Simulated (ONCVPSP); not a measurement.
**Scattering properties, ONCV potential for B (Z = 5)**

* Element: boron (B)
* Generator: ONCVPSP 4.0.1
* Type: optimised norm-conserving Vanderbilt (ONCV)
* Functional: BLYP
* Relativity: scalar-relativistic
* Frozen core: [He]
* Valence charge: 3
* Reference configuration: 2s1.5 2p1.5
* Partial waves: 2s: rc 1.40 bohr, ncon 4, nbas 8, qcut 3.7 1/bohr, 1 projector; 2p: rc 1.95 bohr, ncon 4, nbas 8, qcut 4.6 1/bohr, 2 projectors, debl 1.6 Ha
* Local potential: polynomial inside 1.25 bohr (lpopt 5, dvloc0 0 Ha)
* Core correction: Teter function fitted to the true core (icmod 2), fcfact 0.25

The phase is arctan(r·R′/R) of the radial function R(r), unwrapped; energies in Ha, scanned from -2 to 5 Ha. A pole is an energy at which the radial function vanishes at the test radius. The pseudo phase is shifted by a multiple of π to meet the all-electron one at the reference energy, and phase errors are pseudo minus all-electron; the curves can meet again beyond the range given. Levels narrower than the energy grid can be missing from the lists of poles.

Question: For each channel, where are the poles, and over which energies does the pseudopotential scatter like the atom?

Answer:

| channel | radius (bohr) | reference energy (Ha) | poles, all-electron | poles, pseudo | unbroken range about the reference energy with phases within 0.05 rad | phase error 1 Ha above the reference energy (rad) |
| --- | --- | --- | --- | --- | --- | --- |
| s | 1.42 | -0.35 | 2.58 | 2.12 | below 2.1 | -0.010 |
| p | 1.98 | -0.14 | 0.59, 4.75 | 0.59, 4.84 | the whole range | +0.000 |

Phases in the p channel:

```json
{"E (Ha)": "-1.98", "all-electron": "1.198", "pseudo": "1.198"}
{"E (Ha)": "-1.62", "all-electron": "1.129", "pseudo": "1.129"}
{"E (Ha)": "-1.26", "all-electron": "1.014", "pseudo": "1.014"}
{"E (Ha)": "-0.90", "all-electron": "0.777", "pseudo": "0.777"}
{"E (Ha)": "-0.54", "all-electron": "0.146", "pseudo": "0.146"}
{"E (Ha)": "-0.18", "all-electron": "-0.862", "pseudo": "-0.862"}
{"E (Ha)": "0.18", "all-electron": "-1.334", "pseudo": "-1.334"}
{"E (Ha)": "0.54", "all-electron": "-1.547", "pseudo": "-1.547"}
{"E (Ha)": "0.90", "all-electron": "-1.697", "pseudo": "-1.697"}
{"E (Ha)": "1.26", "all-electron": "-1.861", "pseudo": "-1.861"}
{"E (Ha)": "1.62", "all-electron": "-2.153", "pseudo": "-2.153"}
{"E (Ha)": "1.98", "all-electron": "-2.931", "pseudo": "-2.930"}
{"E (Ha)": "2.34", "all-electron": "-3.928", "pseudo": "-3.925"}
{"E (Ha)": "2.70", "all-electron": "-4.306", "pseudo": "-4.303"}
{"E (Ha)": "3.06", "all-electron": "-4.463", "pseudo": "-4.461"}
{"E (Ha)": "3.42", "all-electron": "-4.551", "pseudo": "-4.548"}
{"E (Ha)": "3.78", "all-electron": "-4.609", "pseudo": "-4.606"}
{"E (Ha)": "4.14", "all-electron": "-4.653", "pseudo": "-4.648"}
{"E (Ha)": "4.50", "all-electron": "-4.690", "pseudo": "-4.683"}
{"E (Ha)": "4.86", "all-electron": "-4.723", "pseudo": "-4.714"}
```

Run time: the ONCVPSP run behind this needed 4.2 s of wall time on one thread (processor not recorded).
